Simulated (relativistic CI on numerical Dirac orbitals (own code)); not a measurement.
## Energy levels of U⁸¹⁺

These numbers are calculated, not measured: Dirac-Coulomb-Breit CI, separate exchange-only KLI orbitals for each configuration, model QED (radiative potential, 1s self-energy scaled to tabulated hydrogen-like ionisation energies), unscaled Slater integrals (own radial code, finite nucleus).

Configuration list (outside the closed core [Ne]): 3s, 3p, 3d, 4s, 4p, 4d, 4f, 5s, 5p, 5d, 5f, 5g, 6s, 6p, 6d, 7s, 7p. Levels of other configurations are missing.

The lowest level is 3s 2S_1/2, with 100 % of that term; Hund's rules for 3s give 2S with J = 1/2, in agreement.

```
No.  Configuration  Term    J   E (eV)    %  Next component (%)  Landé g
  1             3s    2S  1/2      0.0  100                        1.970
  2             3p   2P°  1/2    228.8  100                        0.633
  3             3p   2P°  3/2   1306.8  100                        1.311
  4             3d    2D  3/2   1551.2  100                        0.777
  5             3d    2D  5/2   1781.2  100                        1.179
  6             4s    2S  1/2   5593.3  100                        1.985
  7             4p   2P°  1/2   5686.8  100                        0.648
  8             4p   2P°  3/2   6128.2  100                        1.321
  9             4d    2D  3/2   6220.7  100                        0.787
 10             4d    2D  5/2   6320.1  100                        1.188
 11             4f   2F°  5/2   6366.0  100                        0.845
 12             4f   2F°  7/2   6410.0  100                        1.132
 13             5s    2S  1/2   8065.6  100                        1.991
 14             5p   2P°  1/2   8112.2  100                        0.655
 15             5p   2P°  3/2   8333.6  100                        1.326
 16             5d    2D  3/2   8378.8  100                        0.791
 17             5d    2D  5/2   8430.0  100                        1.193
 18             5f   2F°  5/2   8452.9  100                        0.849
 19             5f   2F°  7/2   8475.5  100                        1.136
 20             5g    2G  7/2   8478.6  100                        0.881
 21             5g    2G  9/2   8492.0  100                        1.104
 22             6s    2S  1/2   9368.1  100                        1.995
 23             6p   2P°  1/2   9394.5  100                        0.658
 24             6p   2P°  3/2   9520.8  100                        1.328
 25             6d    2D  3/2   9546.2  100                        0.794
 26             6d    2D  5/2   9575.9  100                        1.195
 27             7s    2S  1/2  10136.6  100                        1.997
 28             7p   2P°  1/2  10152.9  100                        0.661
 29             7p   2P°  3/2  10231.5  100                        1.330
```

Energies count from the lowest computed level; ° marks odd parity.

The mean weight of the leading LS term, summed over parents, in these 29 levels is 100 %, and that of the leading jj configuration (from the same eigenvectors) 100 %.

At this charge energies of transitions that change n are usually good to better than 1 %, and those within a shell (Δn = 0) to a few per cent.

The run behind this took 0.96 s (wall time) on one thread (processor not recorded).
